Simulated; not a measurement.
Values are calculated unless marked as measured or tabulated.
Removal energies from the meitnerium ion Mt11+, [Hg] 5f14 6p4, by Delta-SCF beside the eigenvalue of the level emptied. Code: a radial shooting solver on a logarithmic mesh with Libxc functionals. Model: scalar-relativistic Kohn-Sham, LDA (Slater exchange, Perdew-Wang correlation), spin-polarised, spherical densities, finite nucleus; Fermi nuclear charge, rms radius of each element as measured or else 0.836 A^(1/3) + 0.57 fm. Open shells are filled with parallel spins first.

removed from,final configuration,Delta-SCF (eV),-eigenvalue (eV)
6p,[Hg] 5f14 6p3,216.37,207.31
5f,[Hg] 5f13 6p4,229.42,216.43
6s,[Xe] 4f14 5d10 5f14 6s1 6p4,285.79,275.20
5d,[Xe] 4f14 5d9 5f14 6s2 6p4,413.38,399.37

Run times: 5 timed runs behind this needed 0.32 to 0.36 s of wall time each (median 0.32 s), on one thread (processor not recorded).
